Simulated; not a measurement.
A set of 12 reactions (substitution), with CCSD(T)/CBS values in kJ/mol:

```csv
reaction,ΔE
`CC#CB(S)Cl` + CH₃NH₂ → `CC#CNC` + `SBCl`,105.0
`[NH2][GeH2][CH]=S` + `N[SiH3]` → `[SiH3]NC=S` + `[NH2][GeH3]`,-27.5
`[SiH3]C1(Cl)CC1` + H₂Te → `ClC1([TeH])CC1` + SiH₄,34.8
`C=C(F)[SiH](O)O` + H–F → `C=C(F)F` + `O[SiH2]O`,66.2
`CC[SiH2]P` + HCl → `P[SiH2]CCl` + CH₄,16.0
`C[O][Sc]([NH2])[OH]` + `[OH][Al]([F])[SH]` → `C[O][Al]([F])[SH]` + `[NH2][Sc]([OH])[OH]`,8.5
`C[SiH](F)CN` + H–F → `C[SiH](F)CF` + NH₃,25.3
`[CH3][Zn][CH2]C=O` + HCl → `[CH3][Zn][CH2]Cl` + `C=O`,82.5
`FC(I)[CH2][GaH2]` + H–F → `FC(F)I` + `[CH3][GaH2]`,56.2
`CC(C)(C)NN` + `C=CNCC` → `C=CN(CC)C(C)(C)C` + `NN`,16.4
`CC(=O)[SiH2]N` + `C[SeH]` → `C[Se]C(C)=O` + `N[SiH3]`,-14.8
`[CH3][Mg][Br]` + `[SiH3]N[SiH2]Cl` → `CN([SiH3])[SiH2]Cl` + `[MgH][Br]`,76.8
```

Isolated molecules relaxed with PBE0-D4/def2-TZVP; ΔE leaves out vibrations. CCSD(T)/CBS is the MP2 limit (def2-TZVPP, def2-QZVPP) plus CCSD(T) − MP2 in def2-TZVPP, frozen cores. This one scheme is used for every species. Functionals use def2-TZVPP. B3LYP here is the variant with VWN-RPA as its local correlation; programs differ in this. def2 core potentials past Kr. For Br, Ga, Ge, I, Mg, Sc, Se, Te outer-core shells are correlated without core-valence functions, which leaves a few kJ/mol of doubt a bond. Scalar relativity is left out up to krypton. One conformer a species, not always the lowest. Close contacts that the SMILES don't draw, and that count in the energies: Ga···I 3.02 Å in `FC(I)[CH2][GaH2]`.

**Question.** Give the mean, mean absolute and largest difference (level minus CCSD(T)/CBS, kJ/mol) for: PBE-D4, r2SCAN-D4, PBE0-D4, ωB97X-V, PBE, B3LYP, HF/def2-TZVPP, MP2/def2-TZVPP, SCS-MP2/def2-TZVPP, CCSD/def2-TZVPP, CCSD(T)/def2-TZVPP, HF/def2-QZVPP, MP2/def2-QZVPP, CCSD/CBS(def2). (An estimate is asked.)

**Answer.** The calculation gave: 
| level | mean | mean absolute | largest |
| --- | --- | --- | --- |
| PBE-D4 | -6.8 | 9.0 | -22.8 |
| r2SCAN-D4 | -5.9 | 10.0 | -22.8 |
| PBE0-D4 | -5.0 | 7.9 | -20.6 |
| ωB97X-V | -7.3 | 9.5 | -26.9 |
| PBE | -7.0 | 11.4 | -26.1 |
| B3LYP | -7.4 | 12.2 | -38.6 |
| HF/def2-TZVPP | -7.5 | 17.1 | -50.2 |
| MP2/def2-TZVPP | -0.5 | 4.1 | -9.1 |
| SCS-MP2/def2-TZVPP | -3.0 | 3.3 | -10.0 |
| CCSD/def2-TZVPP | -1.9 | 5.2 | -15.5 |
| CCSD(T)/def2-TZVPP | -1.9 | 3.4 | -9.1 |
| HF/def2-QZVPP | -7.6 | 17.1 | -50.8 |
| MP2/def2-QZVPP | 0.6 | 4.3 | -8.5 |
| CCSD/CBS(def2) | 0.0 | 2.5 | -6.4 |

The largest T1 diagnostic in the set is 0.017, for `[SiH3]NC=S` (customary mark 0.02).

CCSD(T)/CBS is a level of theory with its own doubt, and the functionals carry their triple-zeta basis error, so these figures describe this set and don't rank the functionals.

Wall-clock times of runs on species here (2 to 26 atoms): PBE-D4/def2-TZVPP single point (44 runs), 0.2 to 13 s each on 2 to 4 threads, plus one NVIDIA H100 GPU for 4 of the runs; wB97X-V/def2-TZVPP single point (44 runs), 0.4 to 18 s each on 2 to 4 threads, plus one NVIDIA H100 GPU for 4 of the runs; MP2/def2-QZVPP single point (29 runs), 4.8 to 44 s each on 2 to 4 threads, plus one NVIDIA H100 GPU for 4 of the runs; PBE0-D4/def2-TZVP vibrational analysis (31 runs), 1.2 s to 3.4 min each on 2 to 4 threads, plus one NVIDIA H100 GPU for 2 of the runs. They ran on various AMD EPYC, Arm Neoverse and Intel Xeon processors (where recorded). Some hosts and some GPUs were shared, so the times are rough. The program was a development build.
